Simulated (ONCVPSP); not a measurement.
**Transferability test, ONCV potential for actinium**

- Element: actinium
- Generator: ONCVPSP 4.0.1
- Type: optimised norm-conserving Vanderbilt (ONCV)
- Functional: PBE
- Relativity: scalar-relativistic
- Frozen core: [Xe] 4f14 5d10 6s2
- Valence charge: 9
- Reference configuration: 6p6 6d1 7s2
- Partial waves: 7s: rc 3.70 bohr, ncon 4, nbas 8, qcut 1.4 1/bohr, 2 projectors, debl 1.4 Ha; 6p: rc 2.75 bohr, ncon 4, nbas 8, qcut 6.3 1/bohr, 1 projector; 6d: rc 3.20 bohr, ncon 4, nbas 9, qcut 2.8 1/bohr, 1 projector; f scattering state at 0.05 Ha: rc 3.95 bohr, ncon 4, nbas 8, qcut 3 1/bohr, 2 projectors, debl 0.9 Ha
- Local potential: polynomial inside 2.35 bohr (lpopt 2, dvloc0 0 Ha)
- Core correction: Teter function, fcfact 1.75, rcfact 1.45

In the f channel the program set the typed energies aside and used 0.001, 0.901 Ha.

Energies are relative to the spin-unpolarised reference configuration 6p6 6d1 7s2; without spin polarisation the order of configurations can differ from experiment. Not all tests gave a result: 1 of 4 tests not solved or not reliable.

```tsv
valence configuration	charge	ΔE all-electron (eV)	error AE − PS (meV)
6p6 6d1 7s1	+1	6.260	-2.1
6p6 6d1 7s0	+2	17.509	-6.3
6p6 6d1 7s1.5	+0.5	2.538	-0.9
```

Levels in the configuration 6p6 6d1 7s1.5:

```
level  all-electron (eV)  pseudo (eV)
   6p            -22.873      -22.855
   6d             -4.748       -4.744
   7s             -6.238       -6.238
```

Note: ghosts flagged at negative energy: p at -9.8 eV; GHOST(+) flagged for s at 15.9 eV. A true bound ghost makes a file unfit for plane-wave use.

Timing: the ONCVPSP run behind this took 4 s (wall time) on one thread (processor not recorded).
